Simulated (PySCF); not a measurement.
Cartesian coordinates in Å; atom numbers follow the order of the lines, from 1:
```xyz
15

F     2.695   -1.306   -0.116
C     2.183   -0.041   -0.005
C     0.681   -0.043   -0.005
C    -0.047   -1.220   -0.107
C    -1.431   -1.196   -0.105
C    -2.105    0.008   -0.001
C    -1.396    1.193    0.101
C    -0.012    1.159    0.099
Cl    0.872    2.644    0.229
H     2.574    0.381    0.929
H     2.573    0.536   -0.852
H     0.483   -2.156   -0.188
H    -1.982   -2.120   -0.185
H    -3.184    0.031    0.001
H    -1.908    2.138    0.183
```

Geometry: GFN2-xTB; GIAO shifts from PySCF 2.14.0 with density-fitted response routines, gas phase, non-relativistic, averaged over equivalent atoms.

At WP04/pcSseg-1 (190 basis functions, 90 s wall time on 1 thread of an Intel Xeon, shared host):
```tsv
atoms	δ (ppm)
F1	-255.3
C8	143.7
C3	143.2
C7	134.6
C6	133.3
C5	132.2
C4	131.0
C2	87.9
H12	7.63
H13	7.30
H15	7.29
H14	7.25
H10/H11	5.74
```

Scale: ¹⁹F (170.26 ppm) vs CFCl3; TMS for ¹³C (175.10 ppm), ¹H (32.00 ppm) (reference shieldings calculated alike).

Question: Estimate the result of repeating the calculation with HCTH407/6-311G**.

Answer: 
```tsv
atoms	δ at HCTH407/6-311G**	change
F1	-284.6	-29.3
C8	134.4	-9.3
C3	135.9	-7.3
C7	127.2	-7.4
C6	126.0	-7.3
C5	124.4	-7.8
C4	122.5	-8.5
C2	85.9	-2.0
H12	7.73	+0.10
H13	7.44	+0.14
H15	7.34	+0.05
H14	7.39	+0.14
H10/H11	5.88	+0.14
```

Shifts are taken against calculated references (same method and geometry level): ¹⁹F (σref 141.17) vs CFCl3; ¹³C (σref 187.24) and ¹H (σref 32.05) against TMS.

The largest change is at F1 (fluorine on an sp3 carbon). Cost: 206 basis functions, 99 s wall time on 1 thread of an Intel Xeon, shared host. The order of the carbon signals changes between the two levels.

Carbons that carry Cl, above all several Cl atoms, come out too deshielded, partly because spin–orbit coupling is missing. Unscaled 19F shifts against computed CFCl3 carry errors that often reach 10 to 50 ppm.
